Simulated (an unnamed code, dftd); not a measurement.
Reaction: BHSCl (SMILES ClB[S], doublet) → BHSCl (SMILES Cl[B]S, doublet)
Each species at its own B3LYP-D3(BJ)/def2-TZVP minimum (unnamed code), one conformer.

Property: isomerisation energy (0 K, harmonic B3LYP-D3(BJ) zero-point energies), in kcal/mol. UHF or UKS for unpaired electrons; spin-orbit terms are left out. Cores are frozen in correlated methods. Rows without X2C or -DK are non-relativistic. CBS(X,Y): correlation extrapolated as X^-3, Hartree-Fock from the larger set. A bracket is a step between two methods taken in the basis named. Functionals run without relativity, which enters their misses. Double hybrids freeze cores in their MP2 part. 'core' is core correlation in cc-pwCVTZ (1s frozen past Ne), 'X2C' scalar relativity in cc-pVTZ-DK, both at CCSD(T).

Compared with CCSD(T)/CBS(cc-pV(T+d)Z,cc-pV(Q+d)Z) + [CCSDT(Q) - CCSD(T)]/cc-pV(D+d)Z + core + X2C (unnamed code): 15.7 kcal/mol.

Costs are rough ratios of core time, to one figure, on one kind of shared machine, summed over the single points of the molecules; atoms, geometries and frequencies are left out. The first row took roughly 8 core seconds; short runs hold start-up time.

```csv
level,program,cost relative to the first row,difference (kcal/mol)
B3LYP-D4/def2-TZVPD,unnamed code + dftd4,1,1.3
B3LYP/def2-TZVPD,unnamed code,1,1.5
B2PLYP/def2-TZVPD,unnamed code,1,1.2
r2SCAN-D3(BJ)/def2-TZVPD,unnamed code + dftd3,2,-2.2
wB97M-V/def2-TZVPD,unnamed code,4,1.6
CCSD(T)/cc-pV(T+d)Z,unnamed code,5,1.1
CCSDT(Q)/cc-pV(D+d)Z,unnamed code,30,1.6
```

The dearest row costs roughly 30 times the first. Costs within a factor of two don't rank. The table holds for this case alone.
